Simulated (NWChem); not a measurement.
|  | SMILES | formula | geometry optimised at |
|---|---|---|---|
| A | [F][Zr](=[N]C)[F] | CH3F2NZr | PBE0/def2-SVP |
| B | C[N+]#[C-]->[CuH] | C2H4CuN | PBE0/def2-SVP |
| C | I[Se]I | SeI2 | PBE0/def2-SVP |
| D | [F][In]([Cl])[Cl] | InCl2F | PBE-D3(BJ)/def2-SVP |

**Question.** Rank by dipole moment, lowest first, as NWChem gives it at B97-2/def2-SVP; def2 core potentials past Kr.

**Answer.** C (0.10 D), D (0.84 D), A (3.29 D), B (8.30 D)
